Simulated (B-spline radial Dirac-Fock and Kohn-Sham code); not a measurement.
# Binding energies of Rf⁺ at several levels of theory

System: the Rf⁺ ion, 1s2 2s2 2p6 3s2 3p6 3d10 4s2 4p6 4d10 4f14 5s2 5p6 5d10 5f14 6s2 6p6 6d1 7s2 (predicted ground configuration).

The density-functional columns are spherical, spin-unpolarised Dirac-Kohn-Sham results without Breit or QED terms: −ε is minus the orbital energy of the initial state and ΔSCF the difference of two total energies. The reference in the last column comes from relaxed Dirac-Fock hole states (ΔSCF) with Breit and QED corrections and a finite nucleus. All numbers are from a radial atomic solver, in eV; a selection of levels is shown. The Kohn-Sham columns are given as differences from the reference. For the 1s level of heavy atoms much of the gap between ΔSCF and the reference is the Breit and QED part, -1144.4 eV here; for other levels the error of the functional can be larger.

```tsv
level	LDA −ε − DF	LDA ΔSCF − DF	PBE −ε − DF	PBE ΔSCF − DF	Dirac-Fock
K (1s)	+204.3	+1160.4	+315.3	+1275.9	156814.0
L1 (2s)	-178.1	+8.2	-158.2	+27.7	30991.4
L2 (2p1/2)	-74.2	+177.0	-63.4	+187.7	29987.2
L3 (2p3/2)	-156.8	+18.4	-153.6	+21.3	22885.8
M1 (3s)	-129.7	-75.0	-124.3	-69.9	8206.5
M2 (3p1/2)	-97.5	-37.0	-94.9	-34.6	7745.6
M3 (3p3/2)	-104.5	-56.3	-103.8	-55.8	6045.5
M4 (3d3/2)	-78.0	-18.7	-78.2	-19.0	5342.9
M5 (3d5/2)	-82.7	-27.2	-83.0	-27.6	5030.2
N1 (4s)	-78.4	-55.7	-76.1	-53.5	2283.8
N2 (4p1/2)	-65.2	-42.1	-64.1	-41.1	2067.0
N3 (4p3/2)	-63.7	-43.9	-62.9	-43.2	1593.8
N4 (4d3/2)	-47.4	-27.1	-47.3	-27.1	1256.7
N5 (4d5/2)	-47.1	-27.6	-47.1	-27.7	1174.7
N6 (4f5/2)	-25.2	-4.0	-25.6	-4.6	729.7
N7 (4f7/2)	-25.7	-5.0	-26.2	-5.5	707.0
O1 (5s)	-32.0	-20.8	-32.3	-21.1	560.9
O2 (5p1/2)	-25.7	-14.7	-26.3	-15.4	467.8
O3 (5p3/2)	-28.6	-18.7	-28.4	-18.5	343.5
O4 (5d3/2)	-18.6	-9.2	-18.7	-9.3	206.6
O5 (5d5/2)	-18.7	-9.5	-18.7	-9.5	188.1
O6 (5f5/2)	-5.2	+2.7	-5.4	+2.5	32.61
O7 (5f7/2)	-5.3	+2.4	-5.5	+2.3	29.72
P1 (6s)	-10.7	-3.6	-11.0	-4.0	95.99
P2 (6p1/2)	-6.3	+0.5	-6.7	0.0	64.46
P3 (6p3/2)	-5.3	+0.7	-5.6	+0.3	42.86
P4,5 (6d)	-3.1	+1.2	-3.4	+0.9	12.84
Q1 (7s)	-1.3	+2.2	-1.6	+1.9	14.05
```

Values without a named source are computed, but for edge energies of neutral atoms, which are taken from tables.
